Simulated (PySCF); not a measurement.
Match the calculated data to a structure.

All candidates are C4H9F3Si2.

| technique | computed result |
| --- | --- |
| 13C NMR | chemical shifts (computed TMS as zero) by class: 134.3 (1 C), 1.5 (1 C), -3.2 (2 C) ppm [GIAO B97-2/pcSseg-1] |
| UV, strongest line | among the 10 lowest singlet transitions: S5 at 7.53 eV (165 nm, f = 0.195) [TDDFT B3LYP/def2-SVPD] |
| Dipole | 3.41 D [B3LYP/def2-SVPD] |
| 1H NMR | chemical shifts (computed TMS as zero) by class: 5.01 (1 H), 4.94 (1 H), 0.63 (2 H), 0.42 (3 H), 0.26 (2 H) ppm [GIAO B97-2/pcSseg-1] |
| XPS | Si2p3/2 106.5, Si2p3/2 106.8, C1s 289.7 (×2), C1s 290.3, C1s 297.0, F1s 693.4 (×3), Si1s 1846.3, Si1s 1846.6 eV [ΔSCF SCAN, pcX-2 on the ionised atom, pcseg-1 elsewhere, spin-free X2C, 2p3/2 from a spin–orbit splitting computed afterwards within the 2p shell] |
| Rotational structure | rotational constants A, B, C: 2.527, 0.650, 0.639 GHz [PBE0-D3(BJ)/def2-SVP] |

The electronic properties come from PySCF, for the isolated species, density fitting. Levels stand in brackets. Geometry: PBE0-D3(BJ)/def2-SVP, one conformer, isolated molecule. Each NMR value is the plain mean over a class of atoms that symmetry, rotation or inversion makes alike.

Task: Which candidate is it?
A. `C[Si@H]1C[Si@H](C(F)(F)F)C1`
B. `C[SiH2]/C=C(\[SiH3])C(F)(F)F`
C. `FC(F)(F)[Si@H]1CCC[SiH2]1`
D. `FC(F)(F)[SiH2][SiH2]C1CC1`
E. `FC(F)(F)[C@@H]1CC[SiH2][SiH2]1`

Result: A. It is `C[Si@H]1C[Si@H](C(F)(F)F)C1`. Numbering: `[CH3:1][Si@H:2]1[CH2:3][Si@H:4]([C:5]([F:6])([F:7])[F:8])[CH2:9]1`. Its formula, C4H9F3Si2, gives 1 degree of unsaturation: 1 ring and 0 π bonds in the structure found. 4 carbons fall into 3 classes; from least to most shielded: CF3 carbon [C5] (134.3 ppm), Si-methyl carbon [C1] (1.5 ppm), ring sp3 carbon bound to silicon [C3/C9] (-3.2 ppm, 2 C). Hydrogen classes from least to most shielded: 1 H on an SiH silicon, Si4 (5.01 ppm), 1 H on an SiH silicon, Si2 (4.94 ppm), 2 H on 2 like atoms (sp3 carbon bound to silicon), C3/C9 (0.63 ppm), 3 H on an Si-methyl carbon, C1 (0.42 ppm), 2 H on 2 like atoms (sp3 carbon bound to silicon), C3/C9 (0.26 ppm). The core levels belong to: Si2p3/2 106.5 eV, SiH silicon [Si2]; Si2p3/2 106.8 eV, SiH silicon [Si4]; C1s 289.7 eV, sp3 carbon bound to silicon [C3/C9]; C1s 290.3 eV, Si-methyl carbon [C1]; C1s 297.0 eV, CF3 carbon [C5]; F1s 693.4 eV, fluorine of a CF3 group [F6/F7/F8]; Si1s 1846.3 eV, SiH silicon [Si2]; Si1s 1846.6 eV, SiH silicon [Si4]. One atom of each topological class was ionised and stands for its class. By its constants the optimised geometry is a nearly prolate symmetric top.

The others, at the same levels:
- `C[SiH2]/C=C(\[SiH3])C(F)(F)F` fails: it has 4 carbon classes against 3; its computed 13C shifts are 151.6 (1 C), 148.3 (1 C), 126.9 (1 C), -6.8 (1 C) ppm, core binding energies are Si2p3/2 106.7, Si2p3/2 107.0, C1s 290.5, C1s 290.5, C1s 290.7, C1s 297.9, F1s 693.8 (×3), Si1s 1846.5, Si1s 1846.8 eV and 1H shifts are 7.48 (1 H), 4.38 (2 H), 4.22 (3 H), 0.36 (3 H) ppm.
- `FC(F)(F)[SiH2][SiH2]C1CC1` fails: its computed 13C shifts are 134.5 (1 C), 5.9 (2 C), -10.2 (1 C) ppm, core binding energies are Si2p3/2 106.5, Si2p3/2 106.9, C1s 290.5, C1s 290.9 (×2), C1s 297.2, F1s 693.5 (×3), Si1s 1846.3, Si1s 1846.5 eV and 1H shifts are 4.02 (2 H), 3.83 (2 H), 0.75 (2 H), 0.31 (2 H), -0.51 (1 H) ppm.
- `FC(F)(F)[Si@H]1CCC[SiH2]1` fails: it has 4 carbon classes against 3; its computed 13C shifts are 135.2 (1 C), 27.0 (1 C), 12.2 (1 C), 12.1 (1 C) ppm, core binding energies are Si2p3/2 106.4, Si2p3/2 106.6, C1s 290.3, C1s 290.3, C1s 290.9, C1s 297.1, F1s 693.5 (×3), Si1s 1846.1, Si1s 1846.2 eV and 1H shifts are 4.14 (1 H), 3.91 (1 H), 3.64 (1 H), 2.35 (1 H), 1.45 (1 H), 1.37 (1 H), 0.97 (1 H), 0.71 (1 H), 0.59 (1 H) ppm.
- `FC(F)(F)[C@@H]1CC[SiH2][SiH2]1` fails: it has 4 carbon classes against 3; its computed 13C shifts are 132.2 (1 C), 36.1 (1 C), 27.6 (1 C), 10.9 (1 C) ppm, core binding energies are Si2p3/2 106.4, Si2p3/2 106.5, C1s 290.4, C1s 290.9, C1s 291.1, C1s 297.9, F1s 693.6 (×3), Si1s 1846.1, Si1s 1846.2 eV and 1H shifts are 3.91 (1 H), 3.88 (1 H), 3.84 (1 H), 3.79 (1 H), 2.33 (1 H), 1.45 (1 H), 1.38 (1 H), 1.28 (1 H), 0.55 (1 H) ppm.

Each candidate is one conformer, not necessarily the lowest. Dipoles, sizes and rotational constants follow the conformer. The torsions of the flexible species, by atom-mapped SMILES:
- `[CH3:1][Si@H:2]1[CH2:3][Si@H:4]([C:5]([F:6])([F:7])[F:8])[CH2:9]1`: C3–Si4–C5–F6 -166°
- `[CH3:1][SiH2:2]/[CH:3]=[C:4](\[SiH3:5])[C:6]([F:7])([F:8])[F:9]`: C1–Si2–C3–C4 95°, C3–C4–C6–F7 -4°
- `[F:1][C:2]([F:3])([F:4])[SiH2:5][SiH2:6][CH:7]1[CH2:8][CH2:9]1`: F1–C2–Si5–Si6 62°, C2–Si5–Si6–C7 -179°, Si5–Si6–C7–C8 -80°

The conformers of `FC(F)(F)[Si@H]1CCC[SiH2]1` and `FC(F)(F)[C@@H]1CC[SiH2][SiH2]1` aren't listed.

Timing: 12 timed runs behind this (inputs of 18 atoms) took 27 s to 12 min of wall time each (median 1.7 min), on one thread of various Arm Neoverse and Intel Xeon processors. Among them: B97-2/pcSseg-1 NMR shielding (5 runs), 27 to 80 s each; PBE0-D3(BJ)/def2-SVP geometry optimisation, 6.8 min; TDDFT B3LYP/def2-SVPD, 12 min. Each time covers all that its run computed. The hosts were shared with other jobs.
